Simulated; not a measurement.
The numbers below are computed, except where a source is named.
Ac2+, configuration [Xe] 4f14 5d10 6s1 6p6 7s1 7p1 (not the ground configuration). Code: a radial shooting solver on a logarithmic mesh with Libxc functionals. Model: Dirac Kohn-Sham, XLYP, spin-unpolarised, spherical densities, finite nucleus; open shells fill j = l - 1/2 first; Fermi nuclear charge, rms radius 5.6697 fm.

Radial electron density D(r) = 4 pi r^2 rho(r):

r (bohr),D(r) (e/bohr)
0.0007788,13.63
0.001072,21.14
0.001477,32.08
0.00205,47.76
0.002823,67.74
0.003888,91.23
0.005355,114.6
0.007374,131.4
0.01016,135.3
0.01398,126.5
0.01926,119.4
0.02673,134.3
0.03682,163.7
0.0507,166.6
0.06982,140.5
0.09616,148.2
0.1324,162.1
0.1824,113.9
0.2511,104.7
0.3486,109.6
0.4801,57.78
0.6611,36.17
0.9105,25.37
1.254,11.89
1.727,6.559
2.378,2.796
3.275,1.130
4.546,0.4991
6.26,0.09255
8.621,0.004348

D(r) has 4 maxima, at r = 0.00937, 0.0443, 0.123, 0.307 bohr, and minima at 0.0190, 0.0781, 0.219 bohr, inside which lie 2.06, 10.95, 30.08 electrons.

Cost: the run behind this took 0.26 s of wall time on one thread of Arm Neoverse N1. The host was shared, so the time is rough.
